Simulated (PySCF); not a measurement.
Predicted microwave data (PBE0/pcSseg-1 in PySCF (dipole) on a GFN2-xTB geometry, gas phase) for one isomer of C5H11ClOSi:

| Property | Result |
| --- | --- |
| Rotational constants | A = 4511, B = 398.8, C = 374.8 MHz |
| Dipole components | \|μa\| = 1.97 D, \|μb\| = 1.84 D, \|μc\| = 0.05 D |
| Inertial defect | -30.85 u·Å² |
| κ | -0.99 |

Problem. Which structure is it? (One computed conformer of each.)
A. `[CH3:1][O:2][C@@H:3]1[C@@H:4]([SiH3:5])[C@@H:6]1[CH2:7][Cl:8]` with C1–O2–C3–C4 -83°, C4–C6–C7–Cl8 77°
B. `[CH3:1][CH2:2]/[CH:3]=[CH:4]/[CH2:5][O:6][SiH2:7][Cl:8]` with C1–C2–C3–C4 -125°, C3–C4–C5–O6 115°, C4–C5–O6–Si7 155°, C5–O6–Si7–Cl8 180°
C. `[Cl:1][CH2:2][CH2:3][O:4][SiH:5]1[CH2:6][CH2:7][CH2:8]1` with Cl1–C2–C3–O4 69°, C2–C3–O4–Si5 -63°, C3–O4–Si5–C6 -176°, O4–Si5–C6–C7 -132°, Si5–C6–C7–C8 16°, C6–C7–C8–Si5 -16°, O4–Si5–C8–C7 118°

Solution. B. It is CC/C=C/CO[SiH2]Cl, a near-prolate asymmetric top, point group C1. The candidates at the same level (rigid rotor, commonest isotopes):

```
                           SMILES  A (MHz)  B (MHz)  C (MHz)  μa (D)  μb (D)  μc (D)  Δ (u·Å²)  point group                        rotor
CO[C@@H]1[C@@H]([SiH3])[C@@H]1CCl     1468    934.2    619.2    2.72    0.50    0.32    -69.03           C1               asymmetric top
                CC/C=C/CO[SiH2]Cl     4511    398.8    374.8    1.97    1.84    0.05    -30.85           C1  near-prolate asymmetric top
                  ClCCO[SiH]1CCC1     2615    920.4    749.6    1.84    1.09    0.74    -68.17           C1               asymmetric top
```

`ClCCO[SiH]1CCC1` has B 131 % too high; `CO[C@@H]1[C@@H]([SiH3])[C@@H]1CCl` has B 134 % too high. No structure here is proved a minimum.

Timing: 3 timed runs behind this (PBE0/pcSseg-1 NMR shielding; inputs of 19 atoms) took 31 to 94 s of wall time each, on one thread of various Arm Neoverse and Intel Xeon processors. The hosts were shared, so the times are rough.
